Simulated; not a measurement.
Reaction (isomerisation): `BNC(C)C` → `CB(C)CN`

Computed with an electronic-structure code on PBE0-D4/def2-TZVP structures; ΔE is electronic, products minus reactants. CCSD(T)/CBS is the MP2 limit (def2-TZVPP, def2-QZVPP) plus CCSD(T) − MP2 in def2-TZVPP, frozen cores. Functionals use def2-TZVPP. B3LYP here is the variant with VWN-RPA as its local correlation; programs differ in this. One conformer a species, not always the lowest.

`BNC(C)C`:

Z-matrix (Å, degrees):
```
C
N 1 1.452
C 1 1.521 2 110.8
C 1 1.521 2 110.8 3 -124.3
H 1 1.094 2 105.9 3 117.9
B 2 1.382 1 127.4 3 -117.1
H 2 1.011 1 113.2 3 62.8
H 3 1.091 1 110.8 2 57.6
H 3 1.092 1 110.9 2 178.3
H 3 1.095 1 110.7 2 -62.3
H 4 1.092 1 110.9 2 -178.2
H 4 1.095 1 110.7 2 62.3
H 4 1.091 1 110.8 2 -57.6
H 6 1.199 2 118.9 1 -0.0
H 6 1.197 2 118.9 1 179.9
```

`CB(C)CN`:

Cartesian coordinates in Å:
```
C -0.632 -1.358 -0.593
B 0.330 -0.217 -0.120
C 1.885 -0.413 -0.139
C -0.249 1.143 0.405
N -1.686 1.329 0.288
H -0.140 -2.199 -1.085
H -1.156 -1.760 0.287
H -1.422 -0.966 -1.242
H 2.209 -0.501 -1.185
H 2.172 -1.362 0.327
H 2.461 0.393 0.321
H 0.263 1.937 -0.160
H 0.147 1.261 1.434
H -1.995 2.163 0.770
H -2.187 0.549 0.692
```

(1) Is it downhill or uphill in electronic energy at CCSD(T)/CBS, and by how much? (An estimate is asked.)

(2) What do these levels give: B97M-V, ωB97M-V, B2PLYP, PBE, B3LYP, MP2/def2-TZVPP? (Estimate.)

Largest T1 diagnostic among the species: 0.011.

## Answers

(1) Computed: Uphill: ΔE = +17.6 kcal/mol.

(2) The program gave: B97M-V 13.9, ωB97M-V 16.3, B2PLYP 17.8, PBE 15.4, B3LYP 16.9, MP2/def2-TZVPP 18.7 kcal/mol.

At CCSD(T), def2-SVP lies +7.0 kcal/mol from the extrapolated value and def2-TZVPP +0.8 kcal/mol. Leaving LDA and LC-ωPBE aside and taking each functional with its dispersion term where it has one, the values spread over 3.9 kcal/mol, from B97M-V to B2PLYP. LDA lies +1.6 kcal/mol from PBE without D4.

Wall times of runs on species here (15 atoms): LC-wPBE/def2-TZVPP single point (2 runs), 2.5 to 2.9 s each; CCSD(T)/def2-SVP single point (2 runs), 7.5 to 8.5 s each; B97M-V/def2-TZVPP single point (2 runs), 8.5 to 9.5 s each; PBE0-D4/def2-TZVP relaxation (2 runs), 14 to 41 s each; MP2/def2-QZVPP single point (2 runs), 27 to 32 s each; CCSD(T)/def2-TZVPP single point (2 runs), 11 to 13 min each. They ran on 4 threads of Arm Neoverse V2. The hosts were shared, so the times are rough. The program was a development build.
